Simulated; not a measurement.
Program: an electronic-structure code. Geometries: PBE0-D4/def2-TZVP. ΔE: electronic, gas phase. CCSD(T)/CBS adds triple-zeta CCSD(T) − MP2 to the extrapolated MP2 energy (def2 sets, frozen cores). Functionals use def2-TZVPP. Elements past krypton have def2 core potentials. For Te outer-core shells are correlated without core-valence functions, which leaves a few kJ/mol of doubt a bond. Each species was taken in one conformer, which may not be the lowest.

Consider the ligand exchange at a B–O bond: `[CH3][Al]([CH3])[O]B(O)O` + `[SiH3][TeH]` → `OB(O)[Te][SiH3]` + `[CH3][Al]([CH3])[OH]`.

`[CH3][Al]([CH3])[O]B(O)O`:

Cartesian coordinates in Å:
```
C -0.334 0.685 2.007
Al 0.202 0.738 0.139
C 1.287 2.110 -0.712
O -0.391 -0.482 -0.906
B -0.596 -1.816 -0.873
O -1.388 -2.460 -1.794
O 0.009 -2.576 0.098
H 0.304 1.299 2.648
H -1.360 1.051 2.127
H -0.318 -0.342 2.383
H 1.478 2.965 -0.058
H 0.812 2.479 -1.625
H 2.258 1.701 -1.011
H -1.753 -1.844 -2.432
H -0.209 -3.506 0.010
```

`[SiH3][TeH]`:

Cartesian coordinates in Å:
```
Si 0.512 0.217 -0.335
Te -1.628 0.386 0.934
H 0.351 -0.600 -1.564
H 0.852 1.615 -0.699
H 1.592 -0.363 0.501
H -1.679 -1.255 1.163
```

`OB(O)[Te][SiH3]`:

```xyz
10

O    -0.124   -1.643   -0.349
B     1.054   -0.977   -0.421
O     2.200   -1.645   -0.688
Te    1.313    1.188   -0.160
Si   -1.025    1.629    0.562
H    -0.891   -1.083   -0.198
H     2.048   -2.586   -0.824
H    -1.509    2.892   -0.045
H    -1.902    0.516    0.086
H    -1.164    1.709    2.038
```

`[CH3][Al]([CH3])[OH]`:

```xyz
11

C    -0.023    1.516   -1.061
Al    0.100    0.190    0.357
C    -0.184   -1.724    0.092
O     0.463    0.795    1.909
H    -0.968    1.433   -1.608
H     0.774    1.377   -1.800
H     0.057    2.535   -0.675
H    -1.236   -1.983    0.261
H     0.407   -2.338    0.778
H     0.056   -2.034   -0.929
H     0.553    0.234    2.677
```

```tsv
species	PBE0 energy (Eh)
`[CH3][Al]([CH3])[O]B(O)O`	-573.88522
`[SiH3][TeH]`	-559.82094
`OB(O)[Te][SiH3]`	-735.74285
`[CH3][Al]([CH3])[OH]`	-397.92944
```

Task: Work out ΔE.

Result: ΔE = (-735.74285) + (-397.92944) − (-573.88522) − (-559.82094) = 0.03387 Eh = +21.3 kcal/mol. CCSD(T)/CBS gives +21.3 kcal/mol.

Largest T1 diagnostic among the species: 0.012.

From PBE to PBE0 (25 % exact exchange), in def2-TZVPP and without D4, ΔE moves by +2.1 kcal/mol. In def2-TZVPP, CCSD(T) changes the Hartree–Fock value by −8.1 kcal/mol (the triples alone add −1.6 kcal/mol) and MP2 changes it by −10.5 kcal/mol.

Wall times of runs on species here (6 to 15 atoms): PBE0-D4/def2-TZVPP single point (4 runs), 1.9 to 6.5 s each on 2 to 4 threads, plus one NVIDIA H100 GPU for one of the runs; PBE0-D4/def2-TZVP relaxation (4 runs), 12 s to 1.9 min each on 2 to 4 threads, plus one NVIDIA H100 GPU for one of the runs; CCSD(T)/def2-TZVPP single point (4 runs), 8 s to 3.5 min each on 2 to 4 threads, plus one NVIDIA H100 GPU for one of the runs; PBE0-D4/def2-TZVP vibrational analysis (3 runs), 53 s to 4.7 min each on 2 to 4 threads. They ran on AMD EPYC 7B13 or AMD EPYC 7R13 (where recorded). Some hosts and some GPUs were shared, and the program was a development build.
